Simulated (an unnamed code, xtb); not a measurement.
One start relaxed at several levels (xtb for GFN2-xTB, else the unnamed code in def2-TZVP; the unnamed code runs restricted): C2H8F2Si2, drawn as FC[Si@@H](F)C[SiH3].

```xyz
14

F      0.8244     1.6322     1.4177
Si     0.6490     1.0593    -0.1589
C     -1.0708     1.4455    -0.7792
C      0.9695    -0.7833    -0.2054
F     -1.2285     0.9332    -2.0524
Si    -0.1661    -1.6749     0.9814
H      1.6269     1.7309    -1.0271
H     -1.8232     0.9926    -0.1019
H     -1.2142     2.5452    -0.8034
H      0.7994    -1.1620    -1.2340
H      2.0223    -0.9761     0.0862
H      0.0241    -1.1445     2.3396
H      0.1517    -3.1102     0.9695
H     -1.5645    -1.4878     0.5681
```
Charge 0, spin multiplicity 1.

Bonds are judged by distance (1.2 times the sum of covalent radii, 1.32 for bridging hydrogen, 1.5 where pieces are held stiffly; atoms across a flat four-ring of two O, N, S or halogen bridges, and doubly bridged s-block atoms, are not joined).

```csv
level,first stationary point,lowering from it (kcal/mol),final structure,point group,C–F bonds (Å),C–Si bonds (Å),F–Si bonds (Å),lowest mode (cm⁻¹),"rough cost (core-s, shared machine)"
GFN2-xTB,minimum,0.0,same bonds,C1,1.382,1.886 to 1.914,1.620,22,-
PBE,minimum,0.0,same bonds,C1,1.418,1.864 to 1.901,1.626,34,600
PBE0,minimum,0.0,same bonds,C1,…,…,…,33,1000
```

Problem. Estimate the withheld PBE0 entries.

Solution. 
- PBE0, C–F bonds (Å): 1.396
- PBE0, C–Si bonds (Å): 1.852 to 1.889
- PBE0, F–Si bonds (Å): 1.606

GFN2-xTB: Another start of this set ends 49.9 kcal/mol lower at this level (F[SiH2]CC[SiH2]F; C1).
PBE: Another start of this set ends 53.5 kcal/mol lower at this level (C[Si](C)(F)[SiH2]F; Cs).
PBE0: Another start of this set ends 53.9 kcal/mol lower at this level (C[Si](C)(F)[SiH2]F; Cs).
